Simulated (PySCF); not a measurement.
Intended: C2H3O (SMILES C[C-]=O), charge -1, singlet, at a GFN2-xTB geometry, CCSD/6-31G* run with PySCF.

Here is a job for PySCF.
```python
from pyscf import gto, scf, cc

mol = gto.Mole()
mol.atom = '''
0     1.20222232    0.35798886    0.02041500
C    -0.02392463    0.67055660   -0.01272229
C    -0.96955705   -0.66523219   -0.00962122
H    -0.42231874   -1.62047315    0.01999328
H    -1.63707983   -0.62162665    0.85936536
H    -1.59748991   -0.65375760   -0.90861757
'''
mol.basis = '6-31g*'
mol.charge = -1
mol.spin = 0
mol.verbose = 3
mol.build()

mf = scf.RHF(mol)
mf.kernel()

mycc = cc.CCSD(mf)
mycc.kernel()
print('E(CCSD) = %.10f' % mycc.e_tot)
```

The log (banner, timings and long lists left out):

```
Traceback (most recent call last):
  File "site-packages/pyscf/gto/basis/__init__.py", line 718, in load
  File "site-packages/pyscf/gto/basis/parse_nwchem.py", line 102, in load
pyscf.lib.exceptions.BasisNotFoundError: Basis set not found for X

During handling of the above exception, another exception occurred:

Traceback (most recent call last):
  File "site-packages/pyscf/gto/basis/__init__.py", line 737, in load
  File "site-packages/basis_set_exchange/api.py", line 235, in get_basis
  File "site-packages/basis_set_exchange/misc.py", line 226, in expand_elements
  File "site-packages/basis_set_exchange/misc.py", line 43, in _Z_from_str
  File "site-packages/basis_set_exchange/lut.py", line 241, in element_Z_from_sym
  File "site-packages/basis_set_exchange/lut.py", line 171, in element_data_from_sym
KeyError: "No element data for symbol 'X'"

During handling of the above exception, another exception occurred:

Traceback (most recent call last):
  File "input.py", line 16, in <module>
  File "site-packages/pyscf/gto/mole.py", line 2563, in build
  File "site-packages/pyscf/gto/mole.py", line 458, in format_basis
  File "site-packages/pyscf/gto/mole.py", line 493, in converter
  File "site-packages/pyscf/gto/mole.py", line 486, in load
  File "site-packages/pyscf/gto/basis/__init__.py", line 740, in load
pyscf.lib.exceptions.BasisNotFoundError: Basis set not found for X in 6-31g*
```

Q: Why isn't this the intended calculation, and what should change?

A: The element symbol of atom 1 was typed as 0. The run stops with an error: `pyscf.lib.exceptions.BasisNotFoundError: Basis set not found for X in 6-31g*`. Mend: type O.
```diff
 mol.atom = '''
-0     1.20222232    0.35798886    0.02041500
-C    -0.02392463    0.67055660   -0.01272229
-C    -0.96955705   -0.66523219   -0.00962122
-H    -0.42231874   -1.62047315    0.01999328
-H    -1.63707983   -0.62162665    0.85936536
-H    -1.59748991   -0.65375760   -0.90861757
+    O     1.202222    0.357989    0.020415
+    C    -0.023925    0.670557   -0.012722
+    C    -0.969557   -0.665232   -0.009621
+    H    -0.422319   -1.620473    0.019993
+    H    -1.637080   -0.621627    0.859365
+    H    -1.597490   -0.653758   -0.908618
 '''
```
The mended run converges to -152.69283 Eh.
